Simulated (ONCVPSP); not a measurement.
PBE ONCV dataset for ruthenium, scalar-relativistic all-electron reference.

Ru (Z = 44), optimised norm-conserving Vanderbilt (ONCV), made with ONCVPSP 4.0.1 (PBE, scalar-relativistic). Core [Ar] 3d10 4s2, reference 4p6 4d7 (charge +1). Waves: s scattering state at 0.34 Ha: rc 1.45 bohr, ncon 4, nbas 9, qcut 4.8 1/bohr, 2 projectors, debl 1.8 Ha; 4p: rc 1.20 bohr, ncon 4, nbas 9, qcut 8.1 1/bohr, 2 projectors, debl 2 Ha; 4d: rc 1.90 bohr, ncon 3, nbas 8, qcut 9.2 1/bohr, 2 projectors, debl 1.9 Ha. Local part: polynomial inside 0.90 bohr (lpopt 4, dvloc0 0 Ha). Core correction: Teter function, fcfact 4.5, rcfact 1.6.

All-electron outer shells of the reference configuration (PBE, scalar-relativistic, ld1.x):

```csv
shell,level (eV),outermost node (bohr),outermost maximum (bohr)
4p,-53.85,0.49,0.98
4d,-12.54,0.48,1.21
```

**Question.** Does the generator finish with these settings?

**Answer.** No. ONCVPSP 4.0.1 stopped with "ERROR pspot: first pseudo wave function has node, program will stop": the optimised pseudo-wave of the first projector has a node, so the radial equation cannot be inverted for a potential. It happened in the s channel.

Timing: the ONCVPSP run behind this lasted 0.42 s of wall time on one thread (processor not recorded).
